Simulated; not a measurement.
Born–Oppenheimer molecular dynamics of ClGe2H5O2 (10 atoms, charge 0, multiplicity 1). It starts from a relaxed structure.

Level of theory: RKS BLYP-D4/def2-SVP.

```
ensemble        : NVT, Langevin thermostat
time step       : 0.5 fs
steps asked     : 150
set temperature : 50 K
friction        : 0.02 /fs
seed            : 106563
```

Frames 2.5 fs apart, positions in Å.

Velocities at 15 fs (Å/ps):

```
Ge 0.22 -0.34 0.16
Ge 0.05 -0.44 -1.02
H -5.36 1.64 6.10
H -3.45 -6.58 3.10
H 0.09 -2.26 -5.49
Cl -1.75 -0.06 -0.10
O 0.97 2.27 3.73
H 5.66 -2.19 7.05
O -4.28 1.43 1.42
H -9.07 5.83 -5.17
```

```xyz
10
Properties=species:S:1:pos:R:3 time_fs=15 energy_less_start_eV=0.027 T=52
Ge -0.262 -0.067 0.214
Ge -0.007 0.097 2.622
H -1.387 0.105 3.286
H 0.849 -1.093 3.126
H 0.770 1.383 2.941
Cl 1.721 -0.143 -0.766
O -1.173 1.409 -0.294
H -1.487 1.389 -1.218
O -1.173 -1.478 -0.398
H -0.641 -2.122 -0.893
10
Properties=species:S:1:pos:R:3 time_fs=17.5 energy_less_start_eV=0.022 T=53
Ge -0.261 -0.068 0.214
Ge -0.007 0.096 2.620
H -1.403 0.105 3.303
H 0.840 -1.112 3.127
H 0.780 1.385 2.931
Cl 1.717 -0.144 -0.767
O -1.169 1.414 -0.285
H -1.473 1.388 -1.206
O -1.185 -1.474 -0.394
H -0.656 -2.113 -0.909
10
Properties=species:S:1:pos:R:3 time_fs=20 energy_less_start_eV=0.028 T=49
Ge -0.261 -0.068 0.212
Ge -0.008 0.095 2.619
H -1.419 0.102 3.319
H 0.831 -1.127 3.122
H 0.798 1.394 2.922
Cl 1.712 -0.145 -0.768
O -1.164 1.418 -0.277
H -1.466 1.379 -1.206
O -1.197 -1.469 -0.391
H -0.660 -2.103 -0.928
10
Properties=species:S:1:pos:R:3 time_fs=22.5 energy_less_start_eV=0.030 T=55
Ge -0.261 -0.068 0.212
Ge -0.010 0.094 2.617
H -1.420 0.096 3.324
H 0.822 -1.136 3.106
H 0.813 1.403 2.920
Cl 1.708 -0.146 -0.770
O -1.158 1.422 -0.269
H -1.448 1.367 -1.208
O -1.208 -1.467 -0.389
H -0.668 -2.071 -0.936
10
Properties=species:S:1:pos:R:3 time_fs=25 energy_less_start_eV=0.028 T=41
Ge -0.261 -0.068 0.211
Ge -0.011 0.094 2.615
H -1.401 0.089 3.316
H 0.805 -1.135 3.089
H 0.811 1.403 2.921
Cl 1.705 -0.147 -0.771
O -1.154 1.424 -0.261
H -1.425 1.362 -1.197
O -1.219 -1.465 -0.386
H -0.672 -2.044 -0.940
10
Properties=species:S:1:pos:R:3 time_fs=27.5 energy_less_start_eV=0.033 T=42
Ge -0.262 -0.067 0.210
Ge -0.012 0.094 2.613
H -1.381 0.090 3.305
H 0.791 -1.133 3.077
H 0.798 1.387 2.922
Cl 1.702 -0.147 -0.773
O -1.149 1.424 -0.253
H -1.405 1.365 -1.187
O -1.229 -1.460 -0.383
H -0.662 -2.032 -0.950
10
Properties=species:S:1:pos:R:3 time_fs=30 energy_less_start_eV=0.044 T=33
Ge -0.263 -0.067 0.209
Ge -0.014 0.095 2.613
H -1.370 0.097 3.300
H 0.779 -1.140 3.072
H 0.778 1.364 2.924
Cl 1.699 -0.147 -0.774
O -1.145 1.425 -0.245
H -1.400 1.374 -1.197
O -1.238 -1.455 -0.381
H -0.667 -2.016 -0.949
10
Properties=species:S:1:pos:R:3 time_fs=32.5 energy_less_start_eV=0.047 T=33
Ge -0.263 -0.066 0.208
Ge -0.016 0.095 2.613
H -1.383 0.105 3.305
H 0.779 -1.160 3.066
H 0.765 1.359 2.928
Cl 1.697 -0.146 -0.776
O -1.143 1.425 -0.238
H -1.399 1.385 -1.191
O -1.246 -1.451 -0.381
H -0.681 -2.002 -0.947
10
Properties=species:S:1:pos:R:3 time_fs=35 energy_less_start_eV=0.042 T=36
Ge -0.264 -0.066 0.208
Ge -0.017 0.095 2.612
H -1.410 0.119 3.316
H 0.772 -1.179 3.057
H 0.770 1.369 2.938
Cl 1.694 -0.146 -0.779
O -1.143 1.424 -0.232
H -1.398 1.405 -1.169
O -1.254 -1.448 -0.380
H -0.694 -2.005 -0.964
10
Properties=species:S:1:pos:R:3 time_fs=37.5 energy_less_start_eV=0.046 T=36
Ge -0.265 -0.066 0.207
Ge -0.018 0.093 2.612
H -1.427 0.133 3.323
H 0.756 -1.189 3.049
H 0.784 1.394 2.946
Cl 1.692 -0.144 -0.781
O -1.143 1.423 -0.227
H -1.408 1.433 -1.168
O -1.260 -1.447 -0.379
H -0.712 -2.008 -0.976
10
Properties=species:S:1:pos:R:3 time_fs=40 energy_less_start_eV=0.060 T=37
Ge -0.267 -0.065 0.206
Ge -0.019 0.092 2.613
H -1.426 0.146 3.325
H 0.739 -1.184 3.042
H 0.787 1.408 2.952
Cl 1.690 -0.142 -0.782
O -1.143 1.423 -0.222
H -1.431 1.459 -1.172
O -1.264 -1.449 -0.380
H -0.750 -2.004 -0.984
10
Properties=species:S:1:pos:R:3 time_fs=42.5 energy_less_start_eV=0.047 T=52
Ge -0.270 -0.063 0.204
Ge -0.021 0.091 2.614
H -1.405 0.156 3.316
H 0.730 -1.177 3.043
H 0.776 1.393 2.960
Cl 1.688 -0.140 -0.782
O -1.144 1.423 -0.216
H -1.443 1.483 -1.149
O -1.267 -1.451 -0.382
H -0.775 -2.014 -1.004
```

Of the whole run (75 fs, mean temperature of the second half 43 K): The mean temperature of the second half is 13 % below the set value. A run of 0.075 ps of so small a system gives no equilibrium averages.

Time of the run: 3.9 min on 4 threads of Arm Neoverse V1, on a shared host, peak memory 0.21 GiB.
